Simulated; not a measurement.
Reactions of C$_{2}$H$_{8}$B$_{2}$, SMILES `BB(C)C`.

Calculated with an electronic-structure code (gas phase, PBE0-D4/def2-TZVP geometries, no zero-point term in ΔE). CCSD(T)/CBS is the MP2 limit (def2-TZVPP, def2-QZVPP) plus CCSD(T) − MP2 in def2-TZVPP, frozen cores. This one scheme is used for every species. For Se outer-core shells are correlated without core-valence functions, which leaves a few kJ/mol of doubt a bond. Scalar relativity is left out up to krypton. One conformer a species, not always the lowest. Close contacts that the SMILES don't draw, and that count in the energies: O···B 1.66 Å in `BC(O)O`.

```json
{"reaction": "`BB(C)C` + `OC(O)[SiH3]` → `CB(C)[SiH3]` + `BC(O)O`", "MP2/CBS(def2) (kcal/mol)": "-4.0", "CCSD(T)/CBS(def2) (kcal/mol)": "-3.4"}
{"reaction": "`BB(C)C` + H₂S → `CB(C)S` + BH₃", "MP2/CBS(def2) (kcal/mol)": "-26.7", "CCSD(T)/CBS(def2) (kcal/mol)": "-24.5"}
{"reaction": "`BB(C)C` + `CC1=CS1` → `BC1=C(C)S1` + `CBC`", "MP2/CBS(def2) (kcal/mol)": "-21.7", "CCSD(T)/CBS(def2) (kcal/mol)": "-20.4"}
{"reaction": "`BB(C)C` + HCl → `BB(C)Cl` + CH₄", "MP2/CBS(def2) (kcal/mol)": "-25.4", "CCSD(T)/CBS(def2) (kcal/mol)": "-24.3"}
{"reaction": "`BB(C)C` + `O=CO` → `CB(C)OC=O` + BH₃", "MP2/CBS(def2) (kcal/mol)": "-29.7", "CCSD(T)/CBS(def2) (kcal/mol)": "-28.8"}
{"reaction": "`BB(C)C` + `BCC[SiH3]` → `CB(C)C[SiH3]` + `BCB`", "MP2/CBS(def2) (kcal/mol)": "-28.1", "CCSD(T)/CBS(def2) (kcal/mol)": "-26.7"}
{"reaction": "`BB(C)C` + `NC[SeH]` → `B[SeH]` + `CB(C)CN`", "MP2/CBS(def2) (kcal/mol)": "-38.8", "CCSD(T)/CBS(def2) (kcal/mol)": "-37.8"}
{"reaction": "`BB(C)C` + `C=C=CN` → `BNC=C=C` + `CBC`", "MP2/CBS(def2) (kcal/mol)": "-41.6", "CCSD(T)/CBS(def2) (kcal/mol)": "-40.2"}
{"reaction": "`BB(C)C` + `C1C[SiH2]1` → `BC1C[SiH2]1` + `CBC`", "MP2/CBS(def2) (kcal/mol)": "-21.3", "CCSD(T)/CBS(def2) (kcal/mol)": "-19.0"}
{"reaction": "`BB(C)C` + `BCl` → `BB(C)BCl` + CH₄", "MP2/CBS(def2) (kcal/mol)": "-0.2", "CCSD(T)/CBS(def2) (kcal/mol)": "-1.0"}
```

Largest T1 diagnostic: 0.018, for `BC1=C(C)S1`.

Wall times of runs on species here (2 to 16 atoms): PBE0-D4/def2-TZVPP single point (27 runs), 0.2 to 5.5 s each; MP2/def2-QZVPP single point (20 runs), 12 to 45 s each; PBE0-D4/def2-TZVP relaxation (27 runs), 0.6 s to 2.3 min each; PBE0-D4/def2-TZVP vibrational analysis (26 runs), 1.5 s to 4.9 min each. They ran on 2 to 4 threads of various AMD EPYC, Arm Neoverse and Intel Xeon processors (where recorded). Some hosts were shared, so the times are rough. The program was a development build.
